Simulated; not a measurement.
Species: Bh+. Configuration: [Rn] 5f14 6d3 7s2 6f1 (not the ground configuration). All-electron calculation, Dirac Kohn-Sham, LDA (Slater exchange, Perdew-Wang correlation), spin-unpolarised, spherical densities, finite nucleus; open shells fill j = l - 1/2 first; Fermi nuclear charge, rms radius 5.97 fm (estimated from 0.836 A^(1/3) + 0.57 fm). Program: a radial shooting solver on a logarithmic mesh with Libxc functionals.

Radial electron density D(r) = 4 pi r^2 rho(r):

| r (bohr) | D(r) (e/bohr) |
|---|---|
| 0.0005596 | 28.39 |
| 0.0007894 | 42.39 |
| 0.001113 | 61.61 |
| 0.001571 | 86.64 |
| 0.002233 | 117.4 |
| 0.00315 | 149.0 |
| 0.004444 | 174.7 |
| 0.006319 | 185.5 |
| 0.008913 | 176.3 |
| 0.01257 | 159.7 |
| 0.01773 | 163.6 |
| 0.02522 | 197.8 |
| 0.03557 | 213.5 |
| 0.05017 | 183.9 |
| 0.07077 | 188.5 |
| 0.1006 | 214.7 |
| 0.142 | 158.5 |
| 0.2002 | 159.2 |
| 0.2824 | 138.9 |
| 0.4016 | 68.37 |
| 0.5665 | 63.92 |
| 0.7991 | 41.58 |
| 1.136 | 20.22 |
| 1.603 | 8.248 |
| 2.261 | 3.108 |
| 3.189 | 0.9772 |
| 4.535 | 0.2037 |
| 6.396 | 0.1406 |
| 9.023 | 0.1077 |
| 12.73 | 0.02885 |
| 18.1 | 0.001443 |

D(r) has 6 maxima, at r = 0.00637, 0.0334, 0.0952, 0.228, 0.519, 6.60 bohr, and minima at 0.0144, 0.0584, 0.165, 0.456, 5.90 bohr, inside which lie 2.18, 10.63, 30.33, 63.73, 105.30 electrons.

Time and hardware: the calculation behind this took 0.18 s on one thread (processor not recorded).
